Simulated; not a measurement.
U+, configuration [Rn] 5f2 6d0.5 7s2 7p0.5 (fractional occupations, a model configuration).

All-electron calculation, non-relativistic Kohn-Sham, BLYP, spin-polarised, spherical densities, point nucleus; open shells are filled with parallel spins first (spin-orbit coupling, left out, can overturn this in heavy ions); relativity is left out, which matters for an element this heavy. Program: a radial shooting solver on a logarithmic mesh with Libxc functionals.

Energy parts (hartree):
| part | energy |
|---|---|
| total | -25668.7276 |
| kinetic | 25664.4189 |
| electron-nucleus | -60839.1688 |
| Hartree | 9941.4637 |
| exchange-correlation | -435.4413 |

Orbitals (lengths in bohr, moments of r in powers of bohr; r(max) is where P^2 peaks):
| orbital | occ. | eigenvalue (hartree) | <r^2> | <1/r> | r(max) |
|---|---|---|---|---|---|
| 1s up | 1 | -3692.389 | 0.0003609 | 91.44 | 0.01091 |
| 1s down | 1 | -3692.389 | 0.0003609 | 91.44 | 0.01091 |
| 2s up | 1 | -640.6864 | 0.005542 | 21.68 | 0.05905 |
| 2s down | 1 | -640.6853 | 0.005542 | 21.68 | 0.05905 |
| 2p up | 3 | -619.8739 | 0.004069 | 21.73 | 0.04570 |
| 2p down | 3 | -619.8731 | 0.004069 | 21.73 | 0.04570 |
| 3s up | 1 | -161.7688 | 0.03341 | 8.535 | 0.1596 |
| 3s down | 1 | -161.7581 | 0.03341 | 8.535 | 0.1596 |
| 3p up | 3 | -151.5904 | 0.03048 | 8.500 | 0.1495 |
| 3p down | 3 | -151.5806 | 0.03047 | 8.500 | 0.1495 |
| 3d up | 5 | -132.5671 | 0.02306 | 8.451 | 0.1166 |
| 3d down | 5 | -132.5597 | 0.02306 | 8.451 | 0.1166 |
| 4s up | 1 | -41.13649 | 0.1504 | 3.862 | 0.3482 |
| 4s down | 1 | -41.13210 | 0.1504 | 3.862 | 0.3483 |
| 4p up | 3 | -36.44388 | 0.1510 | 3.786 | 0.3449 |
| 4p down | 3 | -36.43917 | 0.1510 | 3.786 | 0.3449 |
| 4d up | 5 | -27.69580 | 0.1500 | 3.635 | 0.3324 |
| 4d down | 5 | -27.69011 | 0.1500 | 3.635 | 0.3324 |
| 4f up | 7 | -15.58618 | 0.1419 | 3.397 | 0.2823 |
| 4f down | 7 | -15.57738 | 0.1418 | 3.397 | 0.2823 |
| 5s up | 1 | -9.40083 | 0.6370 | 1.791 | 0.7173 |
| 5s down | 1 | -9.36061 | 0.6358 | 1.793 | 0.7168 |
| 5p up | 3 | -7.58822 | 0.6956 | 1.702 | 0.7396 |
| 5p down | 3 | -7.54561 | 0.6941 | 1.705 | 0.7390 |
| 5d up | 5 | -4.42375 | 0.8692 | 1.503 | 0.7958 |
| 5d down | 5 | -4.37653 | 0.8673 | 1.506 | 0.7947 |
| 6s up | 1 | -1.77079 | 3.012 | 0.7865 | 1.519 |
| 6s down | 1 | -1.73103 | 3.039 | 0.7823 | 1.522 |
| 6p up | 3 | -1.24095 | 3.732 | 0.7040 | 1.653 |
| 6p down | 3 | -1.20628 | 3.779 | 0.6988 | 1.658 |
| 5f up | 2 | -0.87102 | 1.814 | 1.056 | 0.9837 |
| 5f down | 0 | -0.82196 | 1.840 | 1.052 | 0.9825 |
| 6d up | 0.5 | -0.47600 | 7.162 | 0.5092 | 2.108 |
| 6d down | 0 | -0.45335 | 7.344 | 0.5023 | 2.126 |
| 7s up | 1 | -0.36175 | 17.02 | 0.3194 | 3.550 |
| 7s down | 1 | -0.34784 | 17.41 | 0.3162 | 3.572 |
| 7p up | 0.5 | -0.24788 | 23.88 | 0.2687 | 4.158 |
| 7p down | 0 | -0.23652 | 24.82 | 0.2639 | 4.210 |

The highest occupied level is 7p up at -6.745 eV. The configuration is held as typed, so some empty levels lie below it. The density falls to 0.001 e/bohr^3 at r = 5.41 bohr. The spin density at the nucleus is -0.204 e/bohr^3 (1s -0.007, 2s -0.109, 3s -0.297, 4s 0.119, 5s -1.466, 6s 1.245, 7s 0.310). The electron density at the nucleus is 5.621e+05 e/bohr^3.

Timing: the calculation behind this took 0.38 s of wall time on one thread (processor not recorded).
